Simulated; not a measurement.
Program: an electronic-structure code.

The input (input.yaml):

```yaml
accuracy: low
crystal:
  lattice:
    - [0.0, 5.43, 5.43]
    - [5.43, 0.0, 5.43]
    - [5.43, 5.43, 0.0]
  atoms:
    - { symbol: Si, position: [-0.02907442, -0.04094974, 0.07954789] }
    - { symbol: Si, position: [0.14122964, 0.08905035, 0.16227597] }
    - { symbol: Si, position: [-0.04464074, 0.02644898, 0.53526469] }
    - { symbol: Si, position: [0.13362369, 0.09147069, 0.68698341] }
    - { symbol: Si, position: [-0.00396626, 0.48840289, 0.00576223] }
    - { symbol: Si, position: [0.11369214, 0.58398335, 0.15306834] }
    - { symbol: Si, position: [0.05059867, 0.46639303, 0.51048661] }
    - { symbol: Si, position: [0.1154188, 0.66593746, 0.60069346] }
    - { symbol: Si, position: [0.52146884, -0.05349993, 0.01881097] }
    - { symbol: Si, position: [0.58735409, 0.09794169, 0.15686939] }
    - { symbol: Si, position: [0.49207484, -0.02793248, 0.53610295] }
    - { symbol: Si, position: [0.5636339, 0.15519294, 0.65478728] }
    - { symbol: Si, position: [0.53548999, 0.43976221, 0.0050237] }
    - { symbol: Si, position: [0.63507893, 0.56792801, 0.13489261] }
    - { symbol: Si, position: [0.49096762, 0.52641383, 0.47889311] }
    - { symbol: Si, position: [0.63049967, 0.58384188, 0.67883573] }
    - { symbol: Li, position: [0.86803303, 0.85348406, 0.42396947], spin: 1.0 }
magnetization:
  spin_polarized: true
basis:
  ecutwfc: 420.0
kpoints:
  mp_grid: { grid: [2, 2, 2] }
hamiltonian:
  xc: pbe
  pseudopotentials: { kind: paw, paw: { folder: soft_1 } }
scf:
  occupations: { method: fermi_dirac, width: 0.02 }
  lower_state_search: "off"
  max_iter: 84
md:
  timestep: 1000.0
  n_steps: 25
  ensemble: nvt_nose_hoover
  temperature: 1680.0
  initial_velocities: maxwell_boltzmann
  seed: 939304
  nose_hoover: { tau: 10.0, chain_length: 1 }
```

Command:

```bash
$ dft run input.yaml --threads 1 --pin off --max-ram 3072MiB --backend cpu --events-out ev --progress --plain --runs-dir out
```

**Question.** Is this a sound run?

**Answer.** The time step is many times too long. The program accepted the input, but its numbers aren't properties of this system. The calculation hadn't finished when its time ran out.

```
WARN: the starting moments were not kept: the SCF closed with an absolute magnetisation of 1.4e-5 μB, where they sum to 1 μB in size (1 site). That is at most 0.1 of that sum. Measured as dr2_m measures the in/out step, that magnetisation stands 3.6e-12 eV from none, at or under the dr2_threshold …
md step     0: t =     0.00 fs  T =  1680.0 K  F+E_penalty+E_count = -10372.35086612 eV  E_kin = 3.474509 eV  conserved = -10368.87635735 eV  (14 SCF iters)
md step     1: t =  1000.00 fs  T =     0.0 K  F+E_penalty+E_count = -9961.20668490 eV  E_kin = 0.000000 eV  conserved = 38767451.54117133 eV  (21 SCF iters)
```

Timing: the PBE dynamics run behind this (17 atoms in its input) was stopped at its time limit after 4.2 min of wall time on one thread of Arm Neoverse V1, with a peak memory of 0.64 GiB. The host was shared, and the program was a development build.
